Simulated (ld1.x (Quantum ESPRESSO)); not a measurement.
**What the settings do to the PAW potential of plutonium**

Base potential:

```json
{"Element": "plutonium", "Generator": "ld1.x (Quantum ESPRESSO) 7.5", "Type": "PAW", "Functional": "PBE", "Relativity": "scalar-relativistic", "Frozen core": "[Xe] 4f14 5d10", "Valence charge": "16", "Reference configuration": "5f6 6s2 6p6 6d0 7s2 7p0", "Partial waves": "6s (bound): rcut 2.00, rcutus 2.30 bohr; 7s (bound): rcut 2.00, rcutus 2.30 bohr; 6p (bound): rcut 2.30, rcutus 2.60 bohr; 7p (bound, empty): rcut 2.30, rcutus 2.60 bohr; 6d (bound, empty): rcut 2.15, rcutus 2.55 bohr; 6d channel at 2.6 Ry: rcut 2.15, rcutus 2.55 bohr; 5f (bound): rcut 1.40, rcutus 1.75 bohr; 5f channel at 2.4 Ry: rcut 1.40, rcutus 1.75 bohr", "Local potential": "all-electron potential smoothed inside 2.20 bohr (lloc = -1)", "Core correction": "a·sin(br)/r model core inside 1.10 bohr", "Augmentation charge": "PSQ, radius 1.25 bohr"}
```

Cutoffs, loose and tight: the cutoffs (Ry, on a coarse ladder) from which the occupation-weighted sum of valence levels, in a spherical-Bessel basis at the reference potential, stays within 10 and 1 mRy of its value at 400 Ry. They do not see the model core or the augmentation charge, which bear on the density cutoff. Test errors are all-electron minus pseudo excitation energies from the reference, over the configurations 5f6 6s2 6p6 6d0 7s1 7p0; 5f6 6s2 6p6 6d0 7s0 7p0; 5f5 6s2 6p6 6d0 7s0 7p0; 5f6 6s2 6p6 6d0.5 7s1.5 7p0; 5f6 6s2 6p6 6d0 7s0 7p2; 5f5 6s2 6p6 6d0 7s2 7p0; 5f5 6s2 6p6 6d1 7s1 7p0. A dash means not determined; rows that change the core or the reference have their own tests.

Cutoffs are not given where the Bessel-basis levels miss the radial ones by over 6 mRy, ghosts where they miss by over 20 mRy; a channel whose overlap is not positive is not tested.

A file whose overlap is not positive is unfit for use, and its test errors describe a broken file.

| change | outcome | cutoff, loose | cutoff, tight | bound ghosts | largest test error (meV) |
| --- | --- | --- | --- | --- | --- |
| base | generated | 45 Ry | 80 Ry | none | +32 |
| all radii but the core radius scaled by about 0.76 (s 1.74, p 1.98, d 1.94, f 1.34 bohr, rcut 1.52/1.74/1.64/1.06); local potential all-electron potential smoothed inside 1.68 bohr (lloc = -1); augmentation PSQ, radius 0.96 bohr | generated | 80 Ry | 140 Ry | none | +27 |
| all radii but the core radius scaled by about 0.89 (s 2.04, p 2.32, d 2.28, f 1.56 bohr, rcut 1.78/2.04/1.92/1.24); local potential all-electron potential smoothed inside 1.96 bohr (lloc = -1); augmentation PSQ, radius 1.12 bohr | generated, overlap not positive | – | – | not determined (overlap not positive) | +37 |
| all radii but the core radius scaled by about 1.10 (s 2.52, p 2.86, d 2.80, f 1.92 bohr, rcut 2.20/2.52/2.36/1.54); local potential all-electron potential smoothed inside 2.42 bohr (lloc = -1); augmentation PSQ, radius 1.38 bohr | failed: new_paw_hamiltonian: negative rho | – | – | – | – |
| all radii but the core radius scaled by about 1.25 (s 2.88, p 3.24, d 3.18, f 2.18 bohr, rcut 2.50/2.88/2.68/1.74); local potential all-electron potential smoothed inside 2.74 bohr (lloc = -1); augmentation PSQ, radius 1.56 bohr | failed: new_paw_hamiltonian: negative rho | – | – | – | – |
| all radii but the core radius scaled by about 1.34 (s 3.08, p 3.48, d 3.42, f 2.34 bohr, rcut 2.68/3.08/2.88/1.88); local potential all-electron potential smoothed inside 2.94 bohr (lloc = -1); augmentation PSQ, radius 1.68 bohr | failed: new_paw_hamiltonian: negative rho | – | – | – | – |

Reading the sweep of the scale of all radii but the core radius (base = 1) (base included, trends over the rows without a ghost): The generation fails at 1.1, 1.25, 1.34.

Time and hardware: 6 timed runs behind this (3 unconverged or failed) lasted 0.35 to 5.7 s of wall time each (median 2.1 s), on one thread (processor not recorded).
